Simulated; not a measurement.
The cadmium ion Cd37+, 11 electrons, occupied as [Ne] 3s1.

Calculated with a radial shooting solver on a logarithmic mesh with Libxc functionals: Dirac Kohn-Sham, SOGGA, spin-unpolarised, spherical densities, point nucleus.

Energy parts (hartree):
total: -4409.03741
kinetic: 4663.94349
electron-nucleus: -9515.60271
Hartree: 524.15585
exchange-correlation: -81.53405

Orbitals (lengths in bohr, moments of r in powers of bohr; <r^-3> diverges for s and p1/2; r(90%) holds 90 % of the orbital's charge):
| orbital | occ. | eigenvalue (hartree) | <r^4> | <r^-3> | r(90%) |
|---|---|---|---|---|---|
| 1s1/2 | 2 | -1057.487 | 4.052e-06 | - | 0.0545 |
| 2s1/2 | 2 | -223.3170 | 0.0006491 | - | 0.199 |
| 2p1/2 | 2 | -214.5230 | 0.0004142 | - | 0.178 |
| 2p3/2 | 4 | -207.1659 | 0.0004762 | 3898 | 0.184 |
| 3s1/2 | 1 | -90.57785 | 0.01754 | - | 0.450 |
| 3p1/2 | 0 | -87.58433 | 0.01527 | - | 0.437 |
| 3p3/2 | 0 | -85.69125 | 0.01668 | 1024 | 0.446 |
| 3d3/2 | 0 | -81.64139 | 0.01031 | 174.1 | 0.399 |
| 3d5/2 | 0 | -81.18547 | 0.01059 | 163.7 | 0.401 |
| 4s1/2 | 0 | -48.72320 | 0.1860 | - | 0.805 |
| 4f5/2 | 0 | -44.08896 | 0.08955 | 21.34 | 0.681 |
| 4f7/2 | 0 | -44.01304 | 0.09037 | 21.02 | 0.683 |

The highest occupied level is 3s1/2 at -2464.7 eV. The density falls to 0.001 e/bohr^3 at r = 0.77 bohr.

Time and hardware: the calculation behind this took 0.09 s of wall time on one thread (processor not recorded).
